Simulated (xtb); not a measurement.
xtb input:

```bash
xtb mol.xyz --gfn 2 --ohess tight --chrg 0 --uhf 4
```
mol.xyz:
```
3

Cr    -0.03207688    -0.00933732    -1.67020497
C     -0.03881027     0.02589363     0.21640378
C     -0.03685472     0.03700067     1.47618346
```

**Question.** Which total energy does the run end on?

**Answer.** -5.93657 Eh (GFN2-xTB). This is the energy of the nearly linear Cr–C–C quintet, on which the optimisation stays. The Hessian there has an imaginary frequency (147i cm⁻¹), so at this level the structure is a saddle point, not a minimum.
